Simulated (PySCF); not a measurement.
## $^{29}$Si chemical shifts

Theoretical values (PySCF): structure optimised with GFN2-xTB, NMR shieldings at PBE0/pcSseg-1/GIAO. Non-relativistic, averaged over atoms made equivalent by symmetry, fast rotation or ring inversion, gas phase, a single conformation.

Shieldings were converted by a linear fit to measured shifts: $^{29}$Si (scatter 8.9 ppm rms, 25.8 ppm with the 6 outliers that the fit left out vs TMS, solution or neat liquid). A few per cent of atoms miss by over 2 rms, more outside the fitted compound classes.

Give the $^{29}$Si shifts of `CN[C@H]([SiH3])[SiH2]/C=C\CF`, `CN[Si@@H]1CC[Si@@H](S)NC1`, `CO[SiH2]c1ccc(C)cc1`, `C1=C[C@H](C2CC2)[SiH2][SiH2]1`, `C=C[SiH2]C#C[SiH2]CC`, `FCC1(OC[SiH3])C[SiH2]C1`, `C[SiH](C)[Si@@H](C)[C@H](F)C=O`, `C[Si@@H](C#N)C#CC#N`, `CC(=O)[C@@H]([SiH3])C[SiH2]CF`, `CN[Si@H]1S[SiH2]CCN1C`, `C=C[Si@@H](S[SiH2]N)N(C)C`, `C[C@@H](F)[C@@H]1CC[Si@@H]1N[SiH3]`.

Answers


```json
{"compound": "[CH3:1][NH:2][C@H:3]([SiH3:4])[SiH2:5]/[CH:6]=[CH:7]\\[CH2:8][F:9]", "environment": "Si5: silicon bonded to 2 C, 2 H", "δ (ppm)": "-51.6"}
{"compound": "[CH3:1][NH:2][C@H:3]([SiH3:4])[SiH2:5]/[CH:6]=[CH:7]\\[CH2:8][F:9]", "environment": "Si4: silicon bonded to C, 3 H", "δ (ppm)": "-77.9"}
{"compound": "[CH3:1][NH:2][Si@@H:3]1[CH2:4][CH2:5][Si@@H:6]([SH:7])[NH:8][CH2:9]1", "environment": "Si6: silicon bonded to C, N, S, H, in a 6-membered ring", "δ (ppm)": "-17.1"}
{"compound": "[CH3:1][NH:2][Si@@H:3]1[CH2:4][CH2:5][Si@@H:6]([SH:7])[NH:8][CH2:9]1", "environment": "Si3: silicon bonded to 2 C, N, H, in a 6-membered ring", "δ (ppm)": "-29.1"}
{"compound": "CO[SiH2]c1ccc(C)cc1", "environment": "silicon bonded to C, O, 2 H", "δ (ppm)": "-31.3"}
{"compound": "[CH:1]1=[CH:2][C@H:3]([CH:4]2[CH2:5][CH2:6]2)[SiH2:7][SiH2:8]1", "environment": "Si7: silicon bonded to C, Si, 2 H, in a 5-membered ring", "δ (ppm)": "-65.2"}
{"compound": "[CH:1]1=[CH:2][C@H:3]([CH:4]2[CH2:5][CH2:6]2)[SiH2:7][SiH2:8]1", "environment": "Si8: silicon bonded to C, Si, 2 H, in a 5-membered ring", "δ (ppm)": "-67.2"}
{"compound": "[CH2:1]=[CH:2][SiH2:3][C:4]#[C:5][SiH2:6][CH2:7][CH3:8]", "environment": "Si6: silicon bonded to 2 C, 2 H", "δ (ppm)": "-60.1"}
{"compound": "[CH2:1]=[CH:2][SiH2:3][C:4]#[C:5][SiH2:6][CH2:7][CH3:8]", "environment": "Si3: silicon bonded to 2 C, 2 H", "δ (ppm)": "-65.5"}
{"compound": "[F:1][CH2:2][C:3]1([O:4][CH2:5][SiH3:6])[CH2:7][SiH2:8][CH2:9]1", "environment": "Si8: silicon bonded to 2 C, 2 H, in a 4-membered ring", "δ (ppm)": "-55.9"}
{"compound": "[F:1][CH2:2][C:3]1([O:4][CH2:5][SiH3:6])[CH2:7][SiH2:8][CH2:9]1", "environment": "Si6: silicon bonded to C, 3 H", "δ (ppm)": "-67.2"}
{"compound": "[CH3:1][SiH:2]([CH3:3])[Si@@H:4]([CH3:5])[C@H:6]([F:7])[CH:8]=[O:9]", "environment": "Si4: silicon bonded to 2 C, Si, H", "δ (ppm)": "-37.9"}
{"compound": "[CH3:1][SiH:2]([CH3:3])[Si@@H:4]([CH3:5])[C@H:6]([F:7])[CH:8]=[O:9]", "environment": "Si2: silicon bonded to 2 C, Si, H", "δ (ppm)": "-44.0"}
{"compound": "C[Si@@H](C#N)C#CC#N", "environment": "silicon bonded to 3 C, H", "δ (ppm)": "-62.0"}
{"compound": "[CH3:1][C:2](=[O:3])[C@@H:4]([SiH3:5])[CH2:6][SiH2:7][CH2:8][F:9]", "environment": "Si5: silicon bonded to C, 3 H", "δ (ppm)": "-56.9"}
{"compound": "[CH3:1][C:2](=[O:3])[C@@H:4]([SiH3:5])[CH2:6][SiH2:7][CH2:8][F:9]", "environment": "Si7: silicon bonded to 2 C, 2 H", "δ (ppm)": "-59.3"}
{"compound": "[CH3:1][NH:2][Si@H:3]1[S:4][SiH2:5][CH2:6][CH2:7][N:8]1[CH3:9]", "environment": "Si3: silicon bonded to 2 N, S, H, in a 6-membered ring", "δ (ppm)": "-26.5"}
{"compound": "[CH3:1][NH:2][Si@H:3]1[S:4][SiH2:5][CH2:6][CH2:7][N:8]1[CH3:9]", "environment": "Si5: silicon bonded to C, S, 2 H, in a 6-membered ring", "δ (ppm)": "-32.4"}
{"compound": "[CH2:1]=[CH:2][Si@@H:3]([S:4][SiH2:5][NH2:6])[N:7]([CH3:8])[CH3:9]", "environment": "Si3: silicon bonded to C, N, S, H", "δ (ppm)": "-16.4"}
{"compound": "[CH2:1]=[CH:2][Si@@H:3]([S:4][SiH2:5][NH2:6])[N:7]([CH3:8])[CH3:9]", "environment": "Si5: silicon bonded to N, S, 2 H", "δ (ppm)": "-27.1"}
{"compound": "[CH3:1][C@@H:2]([F:3])[C@@H:4]1[CH2:5][CH2:6][Si@@H:7]1[NH:8][SiH3:9]", "environment": "Si7: silicon bonded to 2 C, N, H, in a 4-membered ring", "δ (ppm)": "-12.3"}
{"compound": "[CH3:1][C@@H:2]([F:3])[C@@H:4]1[CH2:5][CH2:6][Si@@H:7]1[NH:8][SiH3:9]", "environment": "Si9: silicon bonded to N, 3 H", "δ (ppm)": "-52.6"}
```

Run times: 12 timed runs behind this (PBE0/pcSseg-1 NMR shielding; inputs of 12 to 23 atoms) took 37 s to 2.3 min of wall time each (median 1.8 min), on one thread of Arm Neoverse N1 or Arm Neoverse V2. The hosts were shared with other jobs.
